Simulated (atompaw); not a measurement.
PBE PAW (atompaw) dataset for Mn, scalar-relativistic all-electron reference.

```json
{"Element": "manganese (Mn)", "Generator": "atompaw 4.2.0.5", "Type": "PAW", "Functional": "PBE", "Relativity": "scalar-relativistic", "Frozen core": "[Ne] 3s2", "Valence charge": "13", "Reference configuration": "3p6 3d5 4s0 4p0 (charge +2)", "Partial waves": "4s (bound, empty): rc 2.50 bohr; 4s channel at 2.45 Ry: rc 2.50 bohr; 3p (bound): rc 1.35 bohr; 4p (bound, empty): rc 2.50 bohr; 3d (bound): rc 1.00 bohr; 3d channel at 2.9 Ry: rc 1.00 bohr", "Local potential": "bessel scheme, radius 2.25 bohr", "Core correction": "smooth core density matched at 2.05 bohr", "Augmentation charge": "sinc compensation charge, radius 2.15 bohr; PAW radius 2.50 bohr; waves and projectors: custom rrkj vanderbiltortho"}
```

All-electron outer shells of the reference configuration (PBE, scalar-relativistic, ld1.x):

```
shell  level (eV)  outermost node (bohr)  outermost maximum (bohr)
   3s     -103.70                   0.34                      0.74
   3p      -72.43                   0.31                      0.75
   3d      -24.32                      –                      0.76
   4s      -19.44                   1.04                      2.27
   4p      -13.89                   1.14                      2.67
```

Results:

```
Cutoffs needed                                           : 110 Ry and 180 Ry (the cutoffs (Ry, on a coarse ladder) from which the occupation-weighted sum of valence levels, in a spherical-Bessel basis at the reference potential, stays within 10 and 1 mRy of its value at 400 Ry)
Ghost test                                               : no extra level below or beside the all-electron valence levels (s, p, d, f tested) (spherical-Bessel basis up to 400 Ry, 20 bohr box)
Lowest eigenvalue of the overlap operator                : 0.59 (p channel)
Overlap eigenvalues printed by atompaw (projector basis) : 0.382, 0.392, 0.667, 1.72, 24.1, 79.2
Share of each valence orbital outside the PAW sphere     : 4s 50 %, 3p 0 %, 4p 69 %, 3d 4 %
```

Generation and tests took about 2.4 s on one core of a shared server CPU.
